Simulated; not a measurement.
Isolated molecules relaxed with PBE0-D4/def2-TZVP; ΔE leaves out vibrations. CCSD(T)/CBS adds triple-zeta CCSD(T) − MP2 to the extrapolated MP2 energy (def2 sets, frozen cores). Functionals use def2-TZVPP. B3LYP here is the variant with VWN-RPA as its local correlation; programs differ in this. Each species was taken in one conformer, which may not be the lowest.

Consider the cleavage of the Si–Al bond: `C[BH][AlH][SiH2]C` + `NCF` → `C[SiH2]NCF` + `C[BH][AlH2]`.

`C[BH][AlH][SiH2]C`:

Cartesian coordinates in Å:
```
C -1.709 -1.936 -1.106
B -0.770 -0.829 -1.674
Al -0.599 1.175 -0.989
Si 0.838 1.761 0.931
C 1.711 0.288 1.723
H -2.564 -1.612 -0.509
H -2.036 -2.666 -1.852
H -1.048 -2.503 -0.426
H 0.001 -1.198 -2.527
H -1.380 2.368 -1.712
H 0.016 2.448 1.977
H 1.869 2.760 0.510
H 2.361 -0.211 1.001
H 2.324 0.603 2.570
H 0.986 -0.445 2.084
```

`NCF`:

```xyz
7

N     0.306    0.530    0.651
C    -0.407   -0.255   -0.266
F     0.404   -0.870   -1.236
H     0.963   -0.008    1.199
H     0.782    1.307    0.215
H    -0.925   -1.065    0.252
H    -1.122    0.361   -0.815
```

`C[SiH2]NCF`:

Cartesian coordinates in Å:
```
C -0.973 0.236 1.483
Si -0.793 -0.849 -0.020
N 0.198 -0.040 -1.199
C 1.383 0.645 -0.894
F 2.455 -0.214 -0.607
H -0.021 0.363 2.003
H -1.361 1.222 1.219
H -1.670 -0.228 2.186
H -0.255 -2.175 0.400
H -2.098 -1.090 -0.691
H 0.174 -0.398 -2.142
H 1.712 1.263 -1.734
H 1.251 1.265 -0.004
```

`C[BH][AlH2]`:

```xyz
9

C    -0.829   -0.176   -1.181
B    -0.485    0.298    0.262
Al    1.387    0.113    1.258
H     0.004   -0.356   -1.863
H    -1.594    0.425   -1.681
H    -1.307   -1.157   -1.006
H    -1.410    0.757    0.888
H     1.785   -1.210    2.059
H     2.449    1.305    1.264
```

```csv
level,ΔE (kJ/mol)
r2SCAN-D4,-35.1
B3LYP,-38.2
```

Question: What does CCSD(T)/CBS give? (An estimate is asked.)

Answer: The calculation gave: -41.8 kJ/mol. The listed levels differ from it by 6.7, 3.6 kJ/mol.

Largest T1 diagnostic among the species: 0.012.

In def2-TZVPP, CCSD(T) changes the Hartree–Fock value by +14.1 kJ/mol (the triples alone add +2.1 kJ/mol) and MP2 changes it by +5.4 kJ/mol. From PBE to PBE0 (25 % exact exchange), in def2-TZVPP and without D4, ΔE moves by −6.7 kJ/mol. The D4 term adds −3.7 kJ/mol with B3LYP and −1.6 kJ/mol with PBE0; it sums over pairs of atoms, weighted by their polarisabilities, and B3LYP, whose exchange is more repulsive, gets the larger term.

CCSD(T)/CBS has its own doubt, a few kJ/mol and more with outer-core shells, so smaller differences from it don't rank the levels.

Wall times of runs on species here (7 to 15 atoms): PBE0-D4/def2-TZVPP single point (4 runs), 1 to 5.5 s each on 2 to 4 threads; r2SCAN-D4/def2-TZVPP single point (4 runs), 1.6 to 7 s each on 2 to 4 threads; PBE0-D4/def2-TZVP relaxation (4 runs), 6 s to 2.1 min each on 2 to 4 threads; PBE0-D4/def2-TZVP vibrational analysis (2 runs), 32 to 33 s each on 2 threads; CCSD(T)/def2-TZVPP single point (4 runs), 9.5 s to 22 min each on 2 to 4 threads. They ran on various AMD EPYC and Arm Neoverse processors. The hosts were shared with other jobs. The program was a development build.
